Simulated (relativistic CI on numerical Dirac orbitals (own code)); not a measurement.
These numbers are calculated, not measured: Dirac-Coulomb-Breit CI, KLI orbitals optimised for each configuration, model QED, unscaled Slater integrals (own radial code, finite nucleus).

Configuration list (outside the closed core [Xe] 4f14): 5d10 5f 6s2, 5d10 6s2 6p, 5d10 5f3, 5d10 5f 6s 6p, 5d10 5f2 6s, 5d10 6s 6p2, 5d10 5f2 6p, 5d10 5f 6s 6d, 5d10 6s2 5g, 5d10 6s2 6d, 5d9 5f2 6s2, 5d10 5f 6s 6f, 5d10 5f2 6d, 5d10 6s2 7s, 5d10 5f 6p 6d, 5d10 5f 6s 6g, 5d10 5f2 7s, 5d10 6s2 6f, 5d10 6s2 7p, 5d10 6s 6p 6f, 5d10 5f2 5g, 5d10 6s 6d2, 5d10 5f 6s 7s, 5d10 5f 6p 7s, 5d10 5f2 6f, 5d10 5f 6p2, 5d10 6p3, 5d10 5g 6p2, 5d10 6p2 6d, 5d10 6s 6p 6d, 5d10 6p 6d2, 5d10 5f 6d2, 5d10 5g 6d2, 5d10 6d3, 5d10 6s 6p 7s, 5d10 6p2 7s, 5d10 6p 6d 7s, 5d10 6s 5g 6p, 5d10 5g 6p 6d, 5d10 5f 5g2, 5d10 5g2 6p, 5d10 5g3, 5d10 5g2 6d, 5d10 5f 6f2, 5d10 6p 6f2, 5d10 5g 6f2, 5d10 6d 6f2. Double excitations out of closed p, d and f shells are left out; levels of such configurations are missing from the list, as are those of other unlisted configurations, and high levels can miss mixing partners. Some configurations lack a partner that the ground configuration has and come out too high, among them 5d9 5f2 6s2, 5d10 6s2 6f, 5d10 6s2 7p, 5d10 6s2 7s.

At this charge transitions that keep the count of f electrons are usually good to a few per cent. Terms inside the open d or f shell come out 10 to 20 % too wide with unscaled integrals. Levels that differ in their count of f electrons can be misplaced by several ten thousand cm⁻¹, since the correlation energy of f electrons is missing or only estimated; rates across such gaps can be off by orders of magnitude.

Outline of the computed level scheme of Cf XVIII. Lowest level of each configuration: 5d10 5f 6s2 2F°_5/2 at 0.0000 eV; 5d10 6s2 6p 2P°_1/2 at 2.5224 eV; 5d10 5f2 6s 4H_7/2 at 24.3283 eV; 5d10 5f 6s 6p 4G_5/2 at 25.3355 eV; 5d10 5f3 4I°_9/2 at 50.3557 eV.

Some strong electric-dipole decays among the lowest 45 levels: 5d10 5f 6s 6p 2G_7/2 → 5d10 5f 6s2 2F°_7/2 (3.0e+09 s⁻¹); 5d10 5f2 6s 2P_1/2 → 5d10 6s2 6p 2P°_1/2 (2.7e+09 s⁻¹); 5d10 5f2 6s 2P_1/2 → 5d10 6s2 6p 2P°_1/2 (2.5e+09 s⁻¹); 5d10 5f 6s 6p 2F_5/2 → 5d10 5f 6s2 2F°_7/2 (2.3e+09 s⁻¹); 5d10 5f 6s 6p 4F_5/2 → 5d10 5f 6s2 2F°_5/2 (2.3e+09 s⁻¹); 5d10 5f 6s 6p 4G_9/2 → 5d10 5f 6s2 2F°_7/2 (2.0e+09 s⁻¹); 5d10 5f 6s 6p 4G_7/2 → 5d10 5f 6s2 2F°_5/2 (2.0e+09 s⁻¹); 5d10 5f 6s 6p 4F_3/2 → 5d10 5f 6s2 2F°_5/2 (1.9e+09 s⁻¹).

LS names give the leading component of a level, which can be under half, so a name can repeat, a term be missing and a line seem to break the LS rules.

Timing: the run behind this took 6.5 s on one thread of Arm Neoverse V1. The host was shared, so the time is rough.
